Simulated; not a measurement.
A set of 12 reactions (ligand exchange), with CCSD(T)/CBS values in kJ/mol:

```csv
reaction,ΔE
`FCS[SiH3]` + `C[SiH](N)O` → `C[SiH](N)O[SiH3]` + `FCS`,-53.6
`[NH2][Al]([OH])[SH]` + H–F → `[NH2][Al]([OH])[F]` + H₂S,-70.4
`F[SiH2][CH2][SnH2][F]` + HBr → `[F][SnH2][Br]` + `C[SiH2]F`,-105.3
`F[SiH2][CH2][SnH2][F]` + `[SiH3]N[SiH3]` → `F[SiH2]N([SiH3])[SiH3]` + `[CH3][SnH2][F]`,-65.4
`[F][AlH][PH2]` + `[OH][SbH2]` → `P[O][SbH2]` + `[F][AlH2]`,61.1
`O[SiH2]O[SiH2]Cl` + `S[Si](Cl)(Cl)Cl` → `Cl[SiH2]S[Si](Cl)(Cl)Cl` + `O[SiH2]O`,54.9
`F[Si@H]1[O][Ge@H]1[SiH3]` + `B[SiH2]N` → `B[SiH2]N[SiH3]` + `F[SiH]1[O][GeH2]1`,-28.2
`[CH3][Sn][F]` + HCl → `[F][Sn][Cl]` + CH₄,-172.7
`C[S][Zn][SH]` + NH₃ → `[NH2][Zn][SH]` + CH₃SH,70.9
`CB(F)C=O` + H–F → `O=CB(F)F` + CH₄,-144.3
`O[SiH2]C(O)[SiH3]` + `C[SiH2]O` → `C[SiH2]O[SiH3]` + `OC[SiH2]O`,-110.6
`CBN[SiH2]C` + `N[SiH3]` → `C[SiH2]N[SiH3]` + `CBN`,-16.5
```

Isolated molecules relaxed with PBE0-D4/def2-TZVP; ΔE leaves out vibrations. CBS: MP2 limit from def2 TZ/QZ plus the TZ coupled-cluster correction, frozen cores. This one scheme is used for every species. Functionals use def2-TZVPP. B3LYP here is the variant with VWN-RPA as its local correlation; programs differ in this. Elements past krypton have def2 core potentials. For Br, Ge, Sb, Sn outer-core shells are correlated without core-valence functions, which leaves a few kJ/mol of doubt a bond. Scalar relativity is left out up to krypton. Each species was taken in one conformer, which may not be the lowest.

(1) Give the mean, mean absolute and largest difference (level minus CCSD(T)/CBS, kJ/mol) for: PBE-D4, r2SCAN-D4, PBE0-D4, ωB97X-V, ωB97M-V, B2PLYP, r2SCAN, PBE0, B3LYP, MP2/def2-TZVPP, SCS-MP2/def2-TZVPP, CCSD/def2-TZVPP, CCSD(T)/def2-TZVPP, MP2/def2-QZVPP. (Estimate.)

The largest T1 diagnostic in the set is 0.016, for `[F][Sn][Cl]` (customary mark 0.02).

CCSD(T)/CBS is a level of theory with its own doubt, and the functionals carry their triple-zeta basis error, so these figures describe this set and don't rank the functionals.

Answers

(1) The program gave:
```csv
level,mean,mean absolute,largest
PBE-D4,3.5,7.7,-16.1
r2SCAN-D4,-1.1,4.2,-9.9
PBE0-D4,2.4,5.9,-10.5
ωB97X-V,-2.1,2.7,-5.4
ωB97M-V,-1.7,2.3,-5.8
B2PLYP,-4.1,5.4,-11.2
r2SCAN,-1.2,4.6,-10.2
PBE0,2.0,6.0,11.9
B3LYP,-4.4,7.4,-13.9
MP2/def2-TZVPP,-1.4,2.7,-6.1
SCS-MP2/def2-TZVPP,-4.1,5.6,-9.9
CCSD/def2-TZVPP,-1.4,4.8,9.6
CCSD(T)/def2-TZVPP,-0.2,3.3,7.1
MP2/def2-QZVPP,-1.7,2.1,-5.2
```

Wall-clock times of runs on species here (2 to 15 atoms): PBE-D4/def2-TZVPP single point (45 runs), 0.2 to 6 s each on 2 to 4 threads, plus one NVIDIA H100 GPU for 2 of the runs; B97M-V/def2-TZVPP single point (40 runs), 0.45 to 19 s each on 2 to 4 threads; MP2/def2-QZVPP single point (30 runs), 3.5 to 33 s each on 2 to 4 threads, plus one NVIDIA H100 GPU for 3 of the runs; PBE0-D4/def2-TZVP vibrational analysis (40 runs), 1.2 s to 6.1 min each on 2 to 4 threads. They ran on various AMD EPYC, Arm Neoverse and Intel Xeon processors (where recorded). Some hosts and some GPUs were shared, and the program was a development build.
